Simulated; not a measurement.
Th3+, configuration [Rn] 5f1.

Calculated with a radial shooting solver on a logarithmic mesh with Libxc functionals: scalar-relativistic Kohn-Sham, PBEsol, spin-polarised, spherical densities, point nucleus; open shells are filled with parallel spins first (spin-orbit coupling, left out, can overturn this in heavy ions).

Energy parts (Ry):
part                        energy
total                  -52879.4819
kinetic                 61707.2051
electron-nucleus      -133324.0336
Hartree                 19630.4688
exchange-correlation     -893.1222

Orbitals (lengths in bohr, moments of r in powers of bohr):
[
 {"orbital": "1s down", "occ.": "1", "eigenvalue (Ry)": "-8088.250", "<r^4>": "2.194e-07", "<r^2>": "0.0002780", "<1/r>": "118.3"},
 {"orbital": "1s up", "occ.": "1", "eigenvalue (Ry)": "-8088.250", "<r^4>": "2.194e-07", "<r^2>": "0.0002780", "<1/r>": "118.3"},
 {"orbital": "2s up", "occ.": "1", "eigenvalue (Ry)": "-1500.922", "<r^4>": "0.00003039", "<r^2>": "0.004168", "<1/r>": "27.84"},
 {"orbital": "2s down", "occ.": "1", "eigenvalue (Ry)": "-1500.922", "<r^4>": "0.00003039", "<r^2>": "0.004168", "<1/r>": "27.84"},
 {"orbital": "2p up", "occ.": "3", "eigenvalue (Ry)": "-1255.759", "<r^4>": "0.00002716", "<r^2>": "0.003690", "<1/r>": "23.48"},
 {"orbital": "2p down", "occ.": "3", "eigenvalue (Ry)": "-1255.759", "<r^4>": "0.00002716", "<r^2>": "0.003690", "<1/r>": "23.48"},
 {"orbital": "3s up", "occ.": "1", "eigenvalue (Ry)": "-377.1319", "<r^4>": "0.001075", "<r^2>": "0.02671", "<1/r>": "10.28"},
 {"orbital": "3s down", "occ.": "1", "eigenvalue (Ry)": "-377.1269", "<r^4>": "0.001075", "<r^2>": "0.02671", "<1/r>": "10.28"},
 {"orbital": "3p up", "occ.": "3", "eigenvalue (Ry)": "-308.7211", "<r^4>": "0.001265", "<r^2>": "0.02844", "<1/r>": "9.043"},
 {"orbital": "3p down", "occ.": "3", "eigenvalue (Ry)": "-308.7159", "<r^4>": "0.001265", "<r^2>": "0.02844", "<1/r>": "9.043"},
 {"orbital": "3d up", "occ.": "5", "eigenvalue (Ry)": "-247.5104", "<r^4>": "0.0009746", "<r^2>": "0.02364", "<1/r>": "8.412"},
 {"orbital": "3d down", "occ.": "5", "eigenvalue (Ry)": "-247.5064", "<r^4>": "0.0009746", "<r^2>": "0.02364", "<1/r>": "8.412"},
 {"orbital": "4s up", "occ.": "1", "eigenvalue (Ry)": "-95.76613", "<r^4>": "0.02205", "<r^2>": "0.1241", "<1/r>": "4.474"},
 {"orbital": "4s down", "occ.": "1", "eigenvalue (Ry)": "-95.76251", "<r^4>": "0.02205", "<r^2>": "0.1241", "<1/r>": "4.474"},
 {"orbital": "4p up", "occ.": "3", "eigenvalue (Ry)": "-73.40982", "<r^4>": "0.03042", "<r^2>": "0.1443", "<1/r>": "3.952"},
 {"orbital": "4p down", "occ.": "3", "eigenvalue (Ry)": "-73.40672", "<r^4>": "0.03042", "<r^2>": "0.1443", "<1/r>": "3.952"},
 {"orbital": "4d up", "occ.": "5", "eigenvalue (Ry)": "-50.28130", "<r^4>": "0.03866", "<r^2>": "0.1582", "<1/r>": "3.569"},
 {"orbital": "4d down", "occ.": "5", "eigenvalue (Ry)": "-50.27798", "<r^4>": "0.03865", "<r^2>": "0.1582", "<1/r>": "3.569"},
 {"orbital": "4f up", "occ.": "7", "eigenvalue (Ry)": "-25.51070", "<r^4>": "0.04690", "<r^2>": "0.1611", "<1/r>": "3.220"},
 {"orbital": "4f down", "occ.": "7", "eigenvalue (Ry)": "-25.50559", "<r^4>": "0.04687", "<r^2>": "0.1610", "<1/r>": "3.221"},
 {"orbital": "5s up", "occ.": "1", "eigenvalue (Ry)": "-22.12446", "<r^4>": "0.4153", "<r^2>": "0.5436", "<1/r>": "1.996"},
 {"orbital": "5s down", "occ.": "1", "eigenvalue (Ry)": "-22.10643", "<r^4>": "0.4145", "<r^2>": "0.5431", "<1/r>": "1.997"},
 {"orbital": "5p up", "occ.": "3", "eigenvalue (Ry)": "-15.31774", "<r^4>": "0.6887", "<r^2>": "0.6932", "<1/r>": "1.723"},
 {"orbital": "5p down", "occ.": "3", "eigenvalue (Ry)": "-15.29276", "<r^4>": "0.6868", "<r^2>": "0.6923", "<1/r>": "1.724"},
 {"orbital": "5d up", "occ.": "5", "eigenvalue (Ry)": "-8.01787", "<r^4>": "1.488", "<r^2>": "0.9886", "<1/r>": "1.415"},
 {"orbital": "5d down", "occ.": "5", "eigenvalue (Ry)": "-7.98402", "<r^4>": "1.483", "<r^2>": "0.9868", "<1/r>": "1.416"},
 {"orbital": "6s up", "occ.": "1", "eigenvalue (Ry)": "-4.81480", "<r^4>": "9.957", "<r^2>": "2.647", "<1/r>": "0.8513"},
 {"orbital": "6s down", "occ.": "1", "eigenvalue (Ry)": "-4.77238", "<r^4>": "10.01", "<r^2>": "2.654", "<1/r>": "0.8502"},
 {"orbital": "6p up", "occ.": "3", "eigenvalue (Ry)": "-3.17015", "<r^4>": "21.95", "<r^2>": "3.892", "<1/r>": "0.6895"},
 {"orbital": "6p down", "occ.": "3", "eigenvalue (Ry)": "-3.13404", "<r^4>": "22.20", "<r^2>": "3.911", "<1/r>": "0.6874"},
 {"orbital": "5f up", "occ.": "1", "eigenvalue (Ry)": "-1.68918", "<r^4>": "17.94", "<r^2>": "2.995", "<1/r>": "0.8406"},
 {"orbital": "5f down", "occ.": "0", "eigenvalue (Ry)": "-1.64989", "<r^4>": "18.52", "<r^2>": "3.032", "<1/r>": "0.8381"}
]

The highest occupied level is 5f up at -22.982 eV. For comparison, the ionisation energy in NIST's Atomic Spectra Database is 28.65 eV (measured). In exact Kohn-Sham theory the highest level is minus the ionisation energy, but local and semilocal functionals leave it too shallow, through self-interaction and a potential that decays too fast; potentials with the right tail come closer. Spin moment in Bohr magnetons: 1. The density falls to 0.001 e/bohr^3 at r = 3.66 bohr.

Run time: the run behind this needed 0.36 s of wall time on one thread (processor not recorded).
